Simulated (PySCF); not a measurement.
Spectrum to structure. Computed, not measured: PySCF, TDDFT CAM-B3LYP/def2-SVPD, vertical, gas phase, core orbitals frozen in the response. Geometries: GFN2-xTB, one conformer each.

| state | λ (nm) | f |
| --- | --- | --- |
| S1 | 321.9 | 0.0002 |
| S2 | 256.3 | 0.132 |
| S3 | 239.9 | 0.052 |
| S4 | 224.7 | 0.0007 |
| S5 | 201.3 | 0.0025 |
| S6 | 198.0 | 0.464 |
| S7 | 188.5 | 0.0010 |
| S8 | 180.9 | 0.0083 |

Triplets computed (Tamm–Dancoff): 3.34, 3.36, 4.43 eV.

**Question.** Which structure fits? All have the formula C8H6O.
A. `C#CC(=C)c1ccco1`
B. `O=Cc1ccc2c(c1)C2`
C. `C1=CC=C2OC=CC2=C1`

**Answer.** B. Its S1, at 3.85 eV, is the lowest among the candidates; the nearest of the others has S1 at 4.74 eV. S1 is HOMO-1→LUMO (89%), HOMO-1→LUMO+5 (9%). Löwdin shares by element: HOMO carbon 64% or more (atoms not listed hold the other 36%); LUMO carbon 45% or more, oxygen 18% (atoms not listed hold the other 37%). At the same level the other candidates give, for their lowest levels:
- `C#CC(=C)c1ccco1`: 262 nm (f 0.364); 220 nm (f 0.000); 216 nm (f 0.157); 204 nm (f 0.004); 197 nm (f 0.065); T1 2.75 eV; HOMO -7.46, LUMO -0.36 eV
- `c1ccc2occc2c1`: 239 nm (f 0.051); 228 nm (f 0.160); 194 nm (f 0.344); 189 nm (f 0.013); 181 nm (f 0.459); T1 3.63 eV; HOMO -7.70, LUMO 0.33 eV

Conformer computed: `[O:1]=[CH:2][c:3]1[cH:4][cH:5][c:6]2[c:7]([cH:8]1)[CH2:9]2`: O1–C2–C3–C4 0°.

Run times: 3 timed runs behind this (TDDFT CAM-B3LYP/def2-SVPD; inputs of 15 atoms) needed 57 to 63 s of wall time each, on one thread (processor not recorded).
